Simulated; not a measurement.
A made-up structure of C2H4Si2, singlet:

C1  (-0.271, 1.334, -0.656)
Si2  (-0.197, -0.225, -1.587)
Si3  (0.320, 0.462, 0.728)
C4  (-0.206, -1.190, 0.165)
H5  (-0.681, -0.886, -2.746)
H6  (1.484, 0.750, 1.625)
H7  (-1.241, -1.430, 0.408)
H8  (0.428, -2.067, 0.284)
(Å)

It is relaxed with PBE-D4/def2-SVP and then PBE0-D4/def2-TZVP. Atoms count as bonded within 1.22 times the sum of their covalent radii (H–H: 0.88 Å). The end point is not checked to be a true minimum.

Problem. Does its bonding change? (A judgement: the text doesn't fix the answer.)

Solution. By the calculation: No: no bond forms or breaks.

Where it ends: The first stage lowers the energy by 1.11 eV in 7 steps. It ends as C₂H₄Si₂ ([C]1[SiH]2[CH2][SiH]12):
```
atom    x (Å)    y (Å)    z (Å)
  C1  -0.0759   1.4240  -0.8468
 Si2  -0.4353  -0.2087  -1.4167
 Si3   0.4017   0.4826   0.5693
  C4  -0.2435  -1.2664   0.1604
  H5  -0.5829  -0.7944  -2.7778
  H6   1.3101   0.7693   1.7139
  H7  -1.1791  -1.5415   0.6505
  H8   0.4402  -2.1188   0.1689
```

Labels in which every atom is bracketed show which atoms are joined, not bond orders.

For scale, one of the runs: PBE0-D4/def2-TZVP relaxation, 160 basis functions, launched by `dft run in.yaml --threads 2 --pin off --events-out ev --progress --plain --max-ram 4352MiB`. Hardware: 2 CPU threads of an Arm Neoverse V2, shared host. Wall time about 34 s.
